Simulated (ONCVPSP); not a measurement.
## Cutoff test, thorium, ONCV

ONCVPSP 4.0.1 input, shortened (lines: element, Z, core and valence counts, functional; n l f; lmax; l rc ep ncon nbas qcut; lloc lpopt rc5 dvloc0; l nproj debl; icmod fcfact rcfact), LDA (Perdew-Zunger), scalar-relativistic:

```
  Th 90.00   13    4        3      upf
    1    0    2.00
    2    0    2.00
    2    1    6.00
    3    0    2.00
    3    1    6.00
    3    2   10.00
    4    0    2.00
    4    1    6.00
    4    2   10.00
    4    3   14.00
    5    0    2.00
    5    1    6.00
    5    2   10.00
    6    0    2.00
    6    1    6.00
    6    2    2.00
    7    0    2.00
    3
    0    2.15    0.00    4    8    5.50
    1    3.20    0.00    3    8    3.70
    2    2.95    0.00    3    5    3.40
    3    3.20    0.09    3    7    3.50
    4    5    1.55    0.00
    0    2    2.10
    1    3    0.60
    2    3    1.50
    3    1    1.80
    3    5.25    1.10
```

In the p channel the program set the typed energies aside and used -0.863, 0.250, 0.850 Ha. In the f channel the program set the typed energies aside and used -0.147 Ha.

For each optimised wave give the share of its norm inside rc, the residual kinetic energy above qcut (Ha) and the cutoffs (Ha) for errors of 10, 1, 0.1 and 0.01 mHa per electron.

```csv
wave,norm inside rc,residual KE,10 mHa,1 mHa,0.1 mHa,0.01 mHa
6s,0.895,9.0e-06,9.0,11.4,13.3,15.1
7s,0.058,6.3e-06,7.6,10.6,12.9,14.8
6p,0.967,7.4e-07,3.4,4.6,5.3,6.1
p projector 2,0.113,1.1e-06,2.8,3.9,4.8,5.6
p projector 3,0.285,2.1e-05,3.5,4.6,5.6,10.5
6d,0.515,2.4e-05,3.2,4.3,5.2,6.5
d projector 2,0.181,3.3e-04,4.1,5.2,7.3,12.8
d projector 3,0.204,2.8e-03,5.4,6.4,10.0,18.6
f projector 1,0.956,2.1e-02,8.8,24.4,51.9,not reached
```

The occupied waves need 11 Ha and 13 Ha for 1 and 0.1 mHa. Note: ghosts flagged at negative energy: s at -45.4 eV; GHOST(+) flagged for f at 48.6 eV, p at 75.3 eV. A true bound ghost makes a file unfit for plane-wave use. 4 of 4 tests not solved or not reliable.

Timing: the ONCVPSP run behind this took 6.3 s on one thread (processor not recorded).
